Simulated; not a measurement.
C10H8Br2N2Ni⁺, that is Ni(bpy)Br2 with one electron fewer. Charge 1, multiplicity 2. Geometry r2SCAN-D4/def2-SVP, that of the neutral singlet; atoms count from 1.

Cartesian coordinates in Å:
```
Ni -0.577 1.401 -1.654
N -0.183 -0.463 -1.426
C -0.181 -1.418 -2.378
C 0.123 -2.748 -2.108
C 0.443 -3.128 -0.802
C 0.444 -2.149 0.188
C 0.129 -0.828 -0.150
C 0.098 0.279 0.799
C 0.379 0.157 2.164
C 0.318 1.284 2.979
C -0.025 2.506 2.394
C -0.292 2.560 1.030
N -0.235 1.474 0.233
H -0.439 -1.067 -3.383
H 0.106 -3.473 -2.925
H 0.687 -4.165 -0.558
H 0.689 -2.405 1.220
H 0.643 -0.816 2.582
H 0.533 1.209 4.048
H -0.088 3.423 2.984
H -0.564 3.491 0.522
Br -1.026 3.653 -1.844
Br -0.983 1.225 -3.915
```

Single mean-field runs in def2-TZVP are fitted with def2-universal-jkfit. The charge 1 doublet is spin-contaminated (final ⟨S²⟩ up to 1.12, 0.75 for a pure state).

Question: Estimate the Mulliken populations from the PBE0/def2-TZVP orbitals of the program.

Answer: 
```csv
atom,charge (e),spin (α − β),d electrons
Ni1,0.12,-0.01,8.61
N2,0.00,0.04,–
C3,-0.01,0.01,–
C4,-0.11,0.00,–
C5,-0.07,0.00,–
C6,-0.17,0.00,–
C7,0.20,-0.02,–
C8,0.20,0.02,–
C9,-0.17,0.00,–
C10,-0.07,0.00,–
C11,-0.11,0.00,–
C12,-0.01,0.02,–
N13,0.00,-0.04,–
H14,0.17,0.00,–
H15,0.18,0.00,–
H16,0.18,0.00,–
H17,0.15,0.00,–
H18,0.15,0.00,–
H19,0.18,0.00,–
H20,0.18,0.00,–
H21,0.17,0.00,–
Br22,-0.09,0.51,–
Br23,-0.08,0.47,–
```
Mulliken values depend strongly on the basis.

Question: Where does the spin sit?

Answer: Summed by element: Ni -0.01, N 0.00, C 0.03, H 0.01, Br 0.98, of 1 unpaired in all. Largest on single atoms: Br22 0.51, Br23 0.47, N13 -0.04.

Question: And the Mayer bond orders between heavy atoms (over 0.3)?

Answer: Ni1–N2 0.68 (1.92 Å); Ni1–N13 0.68 (1.92 Å); Ni1–Br22 0.77 (2.30 Å); Ni1–Br23 0.76 (2.30 Å); N2–C3 1.41 (1.35 Å); N2–C7 1.27 (1.36 Å); C3–C4 1.44 (1.39 Å); C4–C5 1.43 (1.40 Å); C5–C6 1.45 (1.39 Å); C6–C7 1.43 (1.40 Å); C7–C8 1.06 (1.46 Å); C8–C9 1.43 (1.40 Å); C8–N13 1.26 (1.36 Å); C9–C10 1.45 (1.39 Å); C10–C11 1.43 (1.40 Å); C11–C12 1.44 (1.39 Å); C12–N13 1.41 (1.35 Å); Br22–Br23 0.44 (3.19 Å).
